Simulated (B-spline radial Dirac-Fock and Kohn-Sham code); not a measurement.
Level of theory: multi-electron Dirac-Fock with separately optimised hole states, Breit and Lamb-shift corrections added in first order; a radial atomic solver. The model has no electron correlation.

Question: Identify the element and charge state from the binding energies below (tabulated ground configuration; the least bound level is included).

```tsv
level	binding energy (eV)
1s	145962.1
2s	34120.9
2p1/2	33264.4
2p3/2	27692.6
3s	13411.5
3p1/2	13064.0
3p3/2	11571.4
```

Answer: Es⁸¹⁺: Z = 99 with 18 electrons, [Ne] 3s2 3p6. The hydrogen-like estimate √(E/Ry) = 103.6 for the K level lies 4.6 above Z (screening lowers it, relativity raises it); the outermost level, at 11571.4 eV, fixes the charge.

Values without a named source are computed, but for edge energies of neutral atoms, which are taken from tables.
